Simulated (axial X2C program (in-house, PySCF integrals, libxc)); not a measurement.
## Ω levels of BhF⁻ from open-shell CI on d5 s2 p(π)0

Calculated with an axial X2C code built on PySCF integrals: two-component X2C with atomic mean-field Coulomb and Gaunt terms, basis Bh dyall-v3z, F dyall-av3z (cores contracted in-house). Orbitals come from Hartree–Fock averaged over the configuration Bh d5 s2 p(π)0; CI then distributes these electrons over the d, s, p(π) shells of Bh.

R = 2.044 Å (near the minimum of the configuration average).

Lowest levels of this model:

```tsv
Ω	energy (cm⁻¹)	g∥	configuration
1/2	0	1.78	97% d5 s2
3/2	442	5.44	97% d5 s2
5/2	532	8.73	96% d5 s2
5/2	8197	6.01	95% d5 s2
1/2	9474	1.80	94% d5 s2
3/2	9857	4.11	89% d5 s2 + 6% d4 s2 p(π)1
7/2	11089	9.32	91% d5 s2
3/2	11461	3.94	83% d5 s2 + 11% d4 s2 p(π)1
3/2	12474	4.27	90% d5 s2
1/2	12730	0.91	92% d5 s2
1/2	14293	0.42	92% d5 s2
5/2	14303	5.52	94% d5 s2
7/2	14840	8.00	95% d5 s2
9/2	14900	11.01	96% d5 s2
5/2	15124	7.22	73% d5 s2 + 22% d4 s2 p(π)1
11/2	16820	13.11	97% d5 s2
9/2	17026	9.81	96% d5 s2
7/2	17485	7.64	81% d5 s2 + 13% d4 s2 p(π)1
7/2	18575	10.62	70% d4 s2 p(π)1 + 22% d5 s2
9/2	23199	13.96	60% d5 s1 p(π)1 + 32% d4 s2 p(π)1
11/2	23934	11.64	91% d5 s2
9/2	23957	10.36	76% d5 s2 + 8% d4 s2 p(π)1
```

g∥ is the magnitude of 2⟨Lz + ge Sz⟩ for the +Ω component.

(1) From Ω and g∥ of the lowest level, whose 2⟨Lz + ge Sz⟩ is positive, find ⟨Sz⟩ and ⟨Lz⟩ (ge = 2.0023).

Occupations of the active spinors in the lowest level by ω, shell by shell in order of energy: -5/2: 0.17; -3/2: 0.82 0.24 0.01; -1/2: 0.75 0.34 0.98 0.00; 1/2: 0.67 0.59 0.98 0.00; 3/2: 0.74 0.40 0.01; 5/2: 0.29. The leading determinant has weight 0.33 among 1593.

This point took 2.7 s on 1 thread of AMD EPYC 7R43 64-Core Processor (Zen 3) (shared host).

There is no dynamic correlation: spin–orbit spacings and, for f shells, spacings inside one term are the most reliable numbers, splittings between terms come out too wide, and energies between configurations are not reliable, so the lowest level need not be the ground state of the molecule. For d shells the ligand-field splittings (σ, π, δ) and their order can be off by a thousand cm⁻¹ or more. At most 4 roots were kept for each Ω > 0 (twice that for Ω = 0) within 3.2 eV of the lowest, so higher up levels can be missing between those listed; levels with Ω > 0 are doubly degenerate and listed once, Ω = 0 levels singly. Some active spinors are only partly of the character that their shell is named for, so the shell names and counts are nominal. States that fill the shells left empty in the average are placed too high. For an anion, levels above electron detachment are held by the basis set.

## Answers

(1) Ω = ⟨Lz⟩ + ⟨Sz⟩ = 1/2 and ⟨Lz⟩ + ge⟨Sz⟩ = 0.890, so ⟨Sz⟩ = 0.39 and ⟨Lz⟩ = 0.11.
